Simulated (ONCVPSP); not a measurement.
## Th, ONCV: configuration errors across variants

* Element: thorium (Th)
* Generator: ONCVPSP 4.0.1
* Type: optimised norm-conserving Vanderbilt (ONCV)
* Functional: PBEsol
* Relativity: fully relativistic
* Frozen core: [Rn]
* Valence charge: 4
* Reference configuration: 6d2 7s1.75 7p0.25
* Partial waves: 7s: rc 3.30 bohr, ncon 5, nbas 9, qcut 1.7 1/bohr, 2 projectors, debl 3.9 Ha; 7p: rc 4.00 bohr, ncon 4, nbas 7, qcut 1.7 1/bohr, 2 projectors, debl 0.5 Ha; 6d: rc 3.50 bohr, ncon 4, nbas 9, qcut 5.2 1/bohr, 3 projectors, debl 3.3 Ha; f scattering state at 0.14 Ha: rc 3.80 bohr, ncon 4, nbas 7, qcut 2.7 1/bohr, 2 projectors, debl 2.1 Ha
* Local potential: polynomial inside 2.55 bohr (lpopt 4, dvloc0 0 Ha)
* Core correction: Teter function, fcfact 3.5, rcfact 1.1

Open shells are filled in proportion to 2j + 1.

In the f channel the program set the typed energies aside and used -0.138, 1.962 Ha (j = l + 1/2; the other j can differ).

All-electron excitation energies from the reference (eV): (1) 6d2 7s2 7p0 -0.793; (2) 6d2 7s1 7p0 6.140; (3) 6d2 7s0 7p0 18.338.

1 further variants failed, have other tests or too few solved ones, and are left out.

Errors AE − PS in meV (a dash: test not solved or not reliable):

```csv
change,(1),(2),(3),bound ghosts,GHOST(+) flags above zero
base,-0.3,-3.6,+1.7,none,"p3/2, f7/2, p1/2, f5/2"
"d: ncon 5, nbas 10",-0.3,-3.4,+3.3,none,"p3/2, f7/2, p1/2, f5/2"
"core correction Teter function, fcfact 2.25, rcfact 1.5",-0.8,-26,-184,none,"p3/2, f7/2, p1/2, f5/2"
"all radii but the core radius scaled by about 1.12 (s 3.70, p 4.50, d 3.94, f 4.28 bohr); local potential polynomial inside 2.86 bohr (lpopt 4, dvloc0 0 Ha)",-0.8,-20,-137,none,"s, p3/2, d5/2, p1/2, d3/2"
f: nproj 1,-0.3,-3.6,+1.7,none,"p3/2, p1/2"
```

Task: Give the same row for: d: rc 3.66.

Result: -0.3, -3.8, +1.0; bound ghosts: none; GHOST(+) flags above zero: p3/2, f7/2, p1/2, f5/2.

Cost: 6 timed runs behind this took 13 to 15 s of wall time each (median 14 s), on one thread (processor not recorded).
